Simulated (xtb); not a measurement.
C2H7N2, charge -1, singlet, at a GFN2-xTB geometry (a state made from the parent by changing its charge); GFN0-xTB with ALPB(ch2cl2) (xtb 6.7.1).

xtb was given this input:
```
$ xtb mol.xyz --gfn 0 --chrg -1 --alpb ch2cl2 --json

# file mol.xyz
11

N      1.87706998    -0.29781670    -0.49973457
C      0.76430072    -0.21739280     0.29107002
C     -0.62677015     0.08824068    -0.41634135
N     -1.73482218     0.15988190     0.54308119
H      1.99330244     0.60852455    -0.99256899
H      0.75706169     0.61078428     1.16190834
H      0.63207592    -1.17262956     0.83095064
H     -0.84864804    -0.70791377    -1.13450634
H     -0.50843994     1.02901081    -0.98222097
H     -1.36936062     0.61281646     1.38175520
H     -2.47690952     0.75986370     0.18288362
```

It wrote (shortened):

```
   ID    Z sym.   atoms
    1    7 N      1, 4
    2    6 C      2, 3
    3    1 H      5-11

           -------------------------------------------------
          |                Calculation Setup                |
           -------------------------------------------------

           -------------------------------------------------
          |                 G F N 0 - x T B                 |
           -------------------------------------------------

      * Solvation model:               ALPB
        Solvent                        ch2cl2
        Parameter file                 internal GFN-FF/ALPB
        Dielectric constant                8.9300E+00
        Reference state                gsolv [1 M gas/solution]
        Free energy shift                  3.5387E-03 Eh       2.2205E+00 kcal/mol
        Temperature                        2.9815E+02 K
        Density                            1.3300E+00 kg/L
        Solvent mass                       8.4930E+01 g/mol
        Interaction kernel             P16
        Born radius scaling (c1)           1.6950E+00
        Born radii integrator          GBOBC
        Born offset                        0.0000E+00 a0       0.0000E+00 AA
        H-bond correction              false
        Ion screening                  false
        Surface tension                    1.0000E-05 Eh       1.5569E+01 dyn/cm
        Grid points                               230 per atom

          ...................................................
          :                      SETUP                      :
          :.................................................:
          :  # basis functions                  30          :
          :  # atomic orbitals                  30          :
          :  # shells                           22          :
          :  # electrons                        26          :
          :  electronic temp.          300.0000000     K    :
          :  accuracy                    1.0000000          :
          :  -> integral cutoff          0.2500000E+02      :
          :  -> integral neglect         0.1000000E-07      :
          ...................................................

         :::::::::::::::::::::::::::::::::::::::::::::::::::::
         ::                     SUMMARY                     ::
         :::::::::::::::::::::::::::::::::::::::::::::::::::::
         :: total energy             -15.522515461775 Eh    ::
         :: total w/o Gsasa/hb       -15.514458160824 Eh    ::
         :: gradient norm              0.113008980075 Eh/a0 ::
         :: HOMO-LUMO gap              6.358163840954 eV    ::
         ::.................................................::
         :: H0 energy                -14.269706500437 Eh    ::
         :: repulsion energy           0.152298692912 Eh    ::
         :: electrostat energy        -1.377155349719 Eh    ::
         :: -> Gsolv                   0.000000000000 Eh    ::
         ::    -> Gsasa               -0.011595954073 Eh    ::
         ::    -> Gshift               0.003538653122 Eh    ::
         :: dispersion energy         -0.002711784638 Eh    ::
         :: short-range corr.         -0.025240519893 Eh    ::
         :: add. restraining           0.000000000000 Eh    ::
         :: total charge              -1.000000000000 e     ::
         :::::::::::::::::::::::::::::::::::::::::::::::::::::

           -------------------------------------------------
          |                Property Printout                |
           -------------------------------------------------

    * Orbital Energies and Occupations

         #    Occupation            Energy/Eh            Energy/eV
      -------------------------------------------------------------
         1        2.0000           -0.6874672             -18.7069
         2        2.0000           -0.6792285             -18.4827
         3        2.0000           -0.6181597             -16.8210
[...]
         7        2.0000           -0.5452156             -14.8361
         8        2.0000           -0.5294037             -14.4058
         9        2.0000           -0.5130133             -13.9598
        10        2.0000           -0.5062700             -13.7763
        11        2.0000           -0.4553924             -12.3919
        12        2.0000           -0.4444718             -12.0947
        13        2.0000           -0.4166187             -11.3368 (HOMO)
        14                         -0.1829605              -4.9786 (LUMO)
        15                         -0.1564267              -4.2566
        16                         -0.1416697              -3.8550
        17                         -0.1175682              -3.1992
        18                         -0.0973167              -2.6481
        19                         -0.0809496              -2.2028
        20                         -0.0606814              -1.6512
        21                         -0.0340773              -0.9273
        22                          0.0097265               0.2647
        23                          0.0701240               1.9082
        24                          0.1711140               4.6562
       ...                                ...                  ...
        30                          0.3486302               9.4867
      -------------------------------------------------------------
                  HL-Gap            0.2336582 Eh            6.3582 eV
             Fermi-level            0.0000000 Eh            0.0000 eV

     #   Z          covCN         q      C6AA      α(0)
     1   7 N        1.769    -1.219    69.091    12.352
     2   6 C        3.685     0.337    17.675     6.088
     3   6 C        3.720     0.167    20.172     6.490
     4   7 N        2.626    -1.297    68.722    12.411
     5   1 H        0.858     0.359     0.562     1.174
     6   1 H        0.886    -0.044     3.954     3.112
     7   1 H        0.922     0.018     2.770     2.603
     8   1 H        0.924     0.031     2.576     2.510
     9   1 H        0.923    -0.018     3.398     2.883
    10   1 H        0.860     0.333     0.622     1.235
    11   1 H        0.860     0.334     0.620     1.234

 Mol. C6AA /au·bohr⁶  :       1203.303998
 Mol. C8AA /au·bohr⁸  :      24768.418458
 Mol. α(0) /au        :         52.092783

Wiberg/Mayer (AO) data.
largest (>0.10) Wiberg bond orders for each atom

 ---------------------------------------------------------------------------
     #   Z sym  total        # sym  WBO       # sym  WBO       # sym  WBO
 ---------------------------------------------------------------------------
     1   7 N    2.164 --     2 C    1.074     5 H    0.989
     2   6 C    3.961 --     1 N    1.074     7 H    0.973     3 C    0.970
                             6 H    0.937
     3   6 C    3.953 --     4 N    0.993     8 H    0.979     9 H    0.977
                             2 C    0.970
     4   7 N    2.977 --     3 C    0.993    11 H    0.979    10 H    0.974
     5   1 H    0.998 --     1 N    0.989
     6   1 H    0.975 --     2 C    0.937
     7   1 H    1.002 --     2 C    0.973
     8   1 H    0.998 --     3 C    0.979
     9   1 H    0.983 --     3 C    0.977
    10   1 H    0.980 --     4 N    0.974
    11   1 H    0.984 --     4 N    0.979
 ---------------------------------------------------------------------------

Topologies differ in total number of bonds
Writing topology from bond orders to xtbtopo.mol

 dipole moment from electron density (au)
     X       Y       Z
  -3.4416   1.7550   0.7002  total (Debye):    9.979

           -------------------------------------------------
          | TOTAL ENERGY              -15.522515461775 Eh   |
          | GRADIENT NORM               0.113008980075 Eh/α |
          | HOMO-LUMO GAP               6.358163840954 eV   |
           -------------------------------------------------

normal termination of xtb
```
